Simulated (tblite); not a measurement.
C₃H₁₃GeNSi.
Geometry (GFN2-xTB, Å), atoms numbered from 1 in this order:
```xyz
19
C3H13GeNSi angstrom
C     -1.452   -1.579   -0.585
N     -1.112   -0.182   -0.735
C     -0.789    0.458    0.534
C     -0.784    1.966    0.345
Ge     1.042   -0.170    1.081
Si     2.512   -0.346   -0.728
H     -1.733   -1.988   -1.554
H     -2.274   -1.753    0.127
H     -0.573   -2.118   -0.221
H     -1.892    0.307   -1.169
H     -1.536    0.202    1.307
H     -0.078    2.240   -0.436
H     -1.771    2.329    0.057
H     -0.493    2.460    1.270
H      1.500    0.775    2.177
H      0.893   -1.447    1.892
H      3.781   -0.942   -0.305
H      2.803    0.979   -1.277
H      1.949   -1.181   -1.787
```

Computed with GFN2-xTB (tblite): harmonic, unscaled wavenumbers at the GFN2-xTB geometry, gas phase. Against measured fundamentals such values can be off by several per cent, at times by over 20. Modes of hydrogen on germanium and silicon can be 10 to 20 % off. One conformer, not necessarily the lowest. The optimisation stopped once no atom felt more than 0.01 eV/Å.

Lowest wavenumbers of the output (negative numbers stand for imaginary wavenumbers):
```
mode    cm-1
  1     -40.4
  2      40.3
  3      65.5
  4     105.5
  5     194.2
  6     212.9
  7     226.7
  8     271.0
  9     305.8
 10     340.2
```

**Question.** Is this structure a minimum?

**Answer.** Not by this Hessian. 1 mode is imaginary beyond 20i (40i cm⁻¹), so at this level the point lies at or near a first-order saddle. The curvature is small, so loose convergence or finite differences may be the whole cause.

**Question.** Which atoms move in the imaginary mode?

**Answer.** 40i: H18 (Si–H hydrogen) 33 %, H19 (Si–H hydrogen) 33 %, H17 (Si–H hydrogen) 31 %. These are shares of the mass-weighted motion.

**Question.** What is the remedy?

**Answer.** Step along that mode in both directions, optimise again with tighter thresholds and repeat the frequencies. The zero-point energy of this point (91.7 kcal/mol) counts the 50 real modes alone, and thermal corrections from it aren't those of a minimum.

Time: 1.2 s wall. Hardware: one thread, Arm Neoverse N1 (aarch64), shared host. The figure is for the frequency step alone.
